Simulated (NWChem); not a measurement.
|  | SMILES | formula | geometry optimised at |
|---|---|---|---|
| A | O=BB=O | B2O2 | PBE0/def2-SVP |
| B | C#CCC | C4H6 | PBE0/def2-SVP |
| C | [Cl][GeH]([Cl])[Cl] | GeHCl3 | PBE0/def2-SVP |
| D | ClC(Cl)Br | CHBrCl2 | PBE0/def2-SVP |

### Question
Rank by dipole moment, lowest first, as NWChem gives it at B3LYP/3-21G. Flexible species stand in one conformer each, which need not be the lowest.

### Answer
A (0.00 D), B (0.71 D), D (1.42 D), C (2.27 D)
